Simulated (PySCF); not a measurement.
**Core-level binding energies of GeEtMe3**

GeEtMe3, C5H14Ge.
Bonds: Ge1–C2, Ge1–C9, Ge1–C13, Ge1–C17, C2–C3. Hydrogens: H4, H5 on C2; H6, H7, H8 on C3; H10, H11, H12 on C9; H14, H15, H16 on C13; H18, H19, H20 on C17.

Method: PySCF, delta-SCF UKS SCAN, pcX-2 on the ionised atom, pcseg-1 elsewhere, spin-free X2C. Vertical ΔSCF values, vacuum level as zero.

Problem. What binding energy does each computed site have?

Solution. 
```csv
atom(s),environment,level,binding energy (eV),above the level's lowest (eV),count
C2,"carbon bonded to C, Ge and 2 H",C 1s,289.74,0.00,1
C3,carbon bonded to C and 3 H,C 1s,290.43,+0.69,1
C9/C13/C17,carbon bonded to Ge and 3 H,C 1s,289.76,+0.02,3
```

The listed C 1s values span 0.69 eV, from C2 (bonded to C, 2 H and Ge) to C3 (bonded to C and 3 H). The values 289.74 and 289.76 eV lie too close for their order to be trusted.

Problem. Express the binding energy of C 1s of C9/C13/C17 in atomic units and per mole.

Solution. 289.76 eV = 10.6485 Eh = 27958 kJ/mol.

One atom of each set of topologically equivalent atoms was ionised and stands for the set; in this conformer not all members are related by symmetry, and their own values weren't computed. No level of germanium is listed. Geometry: PBE0-D3(BJ)/def2-SVP; no solvent, vibrations or thermal averaging.

The run took 40 s wall on one thread of an Intel Xeon at 2.80 GHz, on a shared host, and the process peaked at 0.83 GiB of memory.
